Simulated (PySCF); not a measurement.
Bonding in Cu(CNMe)F

Compound: Cu(CNMe)F, C₂H₃CuFN (singlet state).
Cartesian coordinates in Å at the PBE0-D3(BJ)/def2-SVP level; atoms count from 1:
```xyz
8
C2H3CuFN angstrom
Cu     0.0193   -0.0337   -2.7133
C      0.0210   -0.0240   -0.9144
N      0.0183   -0.0127    0.2524
C      0.0162    0.0037    1.6575
H      0.2930    1.0040    2.0209
H      0.7381   -0.7312    2.0422
H     -0.9857   -0.2485    2.0345
F      0.0181   -0.0432   -4.4635
```

Bond orders from the PBE0/pcSseg-1 (pcSseg-2 on Cu) density (PySCF). Geometry: PBE0-D3(BJ)/def2-SVP; no solvent, vibrations or thermal averaging.

(1) Set the Mayer orders of the bonds between heavy atoms beside their lengths.

Answers

(1) 
```tsv
bond	length (Å)	Mayer order
Cu1–C2	1.799	0.951
Cu1–F8	1.750	0.710
C2–N3	1.167	2.332
N3–C4	1.405	0.919
```

Bonds between the same two heavy elements. C–N: lowest N3–C4 (0.919, 1.405 Å), highest C2–N3 (2.332, 1.167 Å).

Question: And the bonds to hydrogen?

Answer: C–H: 0.94 (3 bonds).

Question: Sum the orders of all bonds at each heavy atom with more than one neighbour.

Answer: Cu1 1.661, C2 3.283, N3 3.251, C4 3.754. Orders between atoms that aren't bonded are not in these sums.

Mayer orders depend on the basis set.

The run behind these numbers computed NMR shieldings as well. Hardware: an AMD EPYC with one thread, shared host with 64 logical CPUs at a one-minute load of 57. Cost: 45 s of wall time (with the writing of density and orbital grids), 0.87 GiB resident at most.
